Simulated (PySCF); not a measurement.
# Broadened absorption spectrum of BH2(OiPr)

Species: BH2(OiPr), C3H9BO.
Cartesian coordinates in Å at the PBE0-D3(BJ)/def2-SVP level; atoms count from 1:
```xyz
14
C3H9BO angstrom
B      0.671    1.674    1.338
H      1.334    1.887    2.327
H      0.072    2.552    0.748
O      0.616    0.410    0.904
C     -0.136    0.008   -0.237
C     -1.271   -0.887    0.223
C      0.802   -0.681   -1.208
H     -0.555    0.915   -0.711
H     -0.874   -1.773    0.740
H     -1.870   -1.223   -0.637
H     -1.934   -0.351    0.918
H      1.614   -0.004   -1.512
H      1.252   -1.569   -0.739
H      0.259   -1.000   -2.110
```

Method: TDDFT CAM-B3LYP/def2-SVPD, vertical, gas phase, core orbitals frozen in the response in PySCF 2.14.0, density-fitted response routines.

Computed states:

| state | E (eV) | f |
| --- | --- | --- |
| S1 | 6.30 | 0.0001 |
| S2 | 8.02 | 0.0039 |
| S3 | 8.22 | 0.193 |
| S4 | 8.43 | 0.038 |
| S5 | 8.95 | 0.040 |
| S6 | 9.07 | 0.036 |
| S7 | 9.34 | 0.018 |
| S8 | 9.53 | 0.095 |
| S9 | 9.60 | 0.017 |
| S10 | 9.79 | 0.0046 |

Each state is given a Gaussian of 0.3 eV full width at half maximum, with ε(max) = 2.175×10⁸ f / Δν̃ (Δν̃ the width in cm⁻¹). The width is an assumption, not a result. The curve ends short of the highest state used, and states not computed would add to its high-energy end.

Problem. What does the envelope look like, and where are its maxima?

Solution. 
E (eV), ε (L mol⁻¹ cm⁻¹) and a bar:
```
     5.85          0 
     5.99          0 
     6.14          2 
     6.28          4 
     6.43          3 
     6.57          0 
     6.72          0 
     6.86          0 
     7.01          0 
     7.16          0 
     7.30          0 
     7.45          0 
     7.59          1 
     7.74         46 
     7.88        643 #
     8.03       5761 ###########
     8.17      16426 ##############################
     8.32      15537 ############################
     8.46       6537 ############
     8.61       1570 ###
     8.75       1294 ##
     8.90       4658 #########
     9.04       6150 ###########
     9.19       3752 #######
```

Maxima: 151 nm (8.24 eV), ε about 18000, made up of S3 (94%); 138 nm (9.01 eV), ε about 6300, made up of S5 (53%) and S6 (46%) (ε in L mol⁻¹ cm⁻¹; maxima over ε = 5, shares over 10%).

Problem. What would ε be at 8.24 eV, the highest of these maxima, with half the width (0.15 eV)?

Solution. About 33900 L mol⁻¹ cm⁻¹ against 18500, a factor of about 1.8; a lone state at its own centre would give exactly 2.

Problem. On this curve, what absorbance would a 10⁻³ mol/L sample give at 193 nm over a 1 cm path?

Solution. 193 nm is 6.424 eV, where ε is about 2.8 L mol⁻¹ cm⁻¹, so A = ε c l ≈ 0.0028 (Beer–Lambert, with the gas-phase spectrum and the assumed width).

Problem. Coming from long wavelengths, where does ε first pass 100 L mol⁻¹ cm⁻¹?

Solution. At about 159 nm (7.78 eV), 1.48 eV above S1.

One conformer stands for the species.

Timing: the TDDFT CAM-B3LYP/def2-SVPD run behind this (14 atoms in its input) took 28 s of wall time on one thread of Arm Neoverse V1, with a peak memory of 0.86 GiB. The host was shared with other jobs, which can slow a run.
